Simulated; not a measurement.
System: H4S2, charge 1, multiplicity 2. It need not be the lowest isomer of its formula. 
Geometry from a B3LYP-D3(BJ)/def2-TZVP optimisation:
```
S
H 1 1.3503
H 1 1.3503 2 92.89
S 1 2.8638 2 89.55 3 -89.57
H 4 1.3503 1 89.55 2 -87.85
H 4 1.3503 5 92.89 1 89.57
```
Charge +1, spin multiplicity 2.

Basis-set convergence of Hartree-Fock and CCSD correlation energies (hartree) with the program. Cores are frozen in the correlated levels unless marked. UHF or UKS for open shells. No spin-orbit coupling. Non-relativistic.

| basis | functions | E(HF) | E(corr, CCSD) |
|---|---|---|---|
| def2-SVP | 56 | -796.83213 | -0.31906 |
| def2-TZVPP | 140 | … | … |

Problem. Fill in the missing entries.

Solution. 
- def2-TZVPP, E(HF): -797.10924
- def2-TZVPP, E(corr, CCSD): -0.40836
